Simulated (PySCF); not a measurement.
Ionisation energy of U(79+) by level of theory

U(79+) [Ne] 3s2 3p1 (2P) → U(80+) [Ne] 3s2 (1S), as a difference of total energies. Calculation: PySCF 2.14, in an even-tempered Gaussian basis (16 s from 27 bohr⁻², ratio 2.5; 13 p from 36 bohr⁻², ratio 2.5; 4 d from 130 bohr⁻², ratio 2.7; 4 f from 200 bohr⁻², ratio 2.7); the spin-free X2C one-electron Hamiltonian (Gaussian nucleus). Correlated levels: outer shells: 1s2 frozen; virtual orbitals above 40 to 60 times the deepest correlated orbital energy dropped. The calculations carry no spin-orbit coupling.

```json
{"method": "UHF", "ionisation energy (eV)": "10861.1"}
{"method": "LDA", "ionisation energy (eV)": "10862.0"}
{"method": "PBE", "ionisation energy (eV)": "10864.9"}
{"method": "PBE0", "ionisation energy (eV)": "10864.3"}
{"method": "r2SCAN", "ionisation energy (eV)": "10864.3"}
{"method": "r2SCANh", "ionisation energy (eV)": "10864.1"}
{"method": "M06", "ionisation energy (eV)": "10862.6"}
{"method": "MP2 (outer shells)", "ionisation energy (eV)": "10862.0"}
{"method": "SCS-MP2 (outer shells)", "ionisation energy (eV)": "10861.9"}
```

A first-order spin-orbit estimate (lowest level to lowest level, LS coupling) adds 621.7 eV.

Breit and QED terms and the two-electron picture change are absent.

First order in ζ underestimates the shift of j = l − 1/2 levels at high Z.

For comparison: 11600 ± 140 eV (theoretical estimate listed by NIST; NIST Atomic Spectra Database, ionization energies).
